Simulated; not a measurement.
Isolated molecules relaxed with PBE0-D4/def2-TZVP; ΔE leaves out vibrations. CCSD(T)/CBS is the MP2 limit (def2-TZVPP, def2-QZVPP) plus CCSD(T) − MP2 in def2-TZVPP, frozen cores. This one scheme is used for every species, atoms too. For atomizations the MP2-based limit and the directly extrapolated one differ by several kJ/mol either way, and by 10 to 25 for some Ge, Se and Sn compounds, so smaller differences from it don't rank the levels. DFT in def2-TZVPP. HSE06 is defined as in plane-wave codes. No spin–orbit coupling; open shells (•) take unrestricted orbitals. Spin–orbit coupling would lower the free atoms: a little for Al, C; clearly for Ge. Bonds to Ge are less sure, by a few kJ/mol each and by 10 to 20 or more in all where they break to atoms, as the def2 sets lack core-valence functions. Scalar relativity is left out up to krypton. One conformer a species, not always the lowest.

Reaction (atomization): `[CH3][AlH][GeH2][NH2]` → Al• + C• + Ge• + 8 H• + N•

```
             level  ΔE (kJ/mol)  difference from CCSD(T)/CBS
       LDA (SPW92)       4183.5                        452.4
         revPBE-D4       3657.0                        -74.1
            B97M-V       3753.5                         22.4
        r2SCANh-D4       3701.2                        -29.9
          PBE-QIDH       3678.4                        -52.7
            revPBE       3600.5                       -130.6
              BLYP       3648.4                        -82.7
           r2SCANh       3695.5                        -35.6
             HSE06       3679.5                        -51.6
         CAM-B3LYP       3714.7                        -16.4
  CCSD(T)/def2-SVP       3483.9                       -247.2
SCS-MP2/def2-TZVPP       3659.8                        -71.3
    MP2/def2-QZVPP       3687.7                        -43.4
      HF/CBS(def2)       2692.9                      -1038.2
     MP2/CBS(def2)       3724.8                         -6.3
    CCSD/CBS(def2)       3686.8                        -44.3
       CCSD(T)/CBS       3731.1                            0
```

Largest T1 diagnostic among the species: 0.018.

From PBE to PBE0 (25 % exact exchange), in def2-TZVPP and without D4, ΔE moves by −36.7 kJ/mol: exact exchange takes away binding that semilocal exchange gives to molecules. In def2-TZVPP, CCSD(T) changes the Hartree–Fock value by +952.6 kJ/mol (the triples alone add +44.3 kJ/mol) and MP2 changes it by +946.3 kJ/mol; breaking electron pairs costs correlation energy, which Hartree–Fock lacks.

Wall times of runs on species here (12 atoms): revPBE-D4/def2-TZVPP single point, 2.5 s; PBE0-D4/def2-TZVPP single point, 4 s; CCSD(T)/def2-SVP single point, 9 s; B97M-V/def2-TZVPP single point, 12 s; PBE0-D4/def2-TZVP relaxation, 2.4 min; CCSD(T)/def2-TZVPP single point, 4 min. They ran on 4 threads of Arm Neoverse V2. The hosts were shared, and the program was a development build.
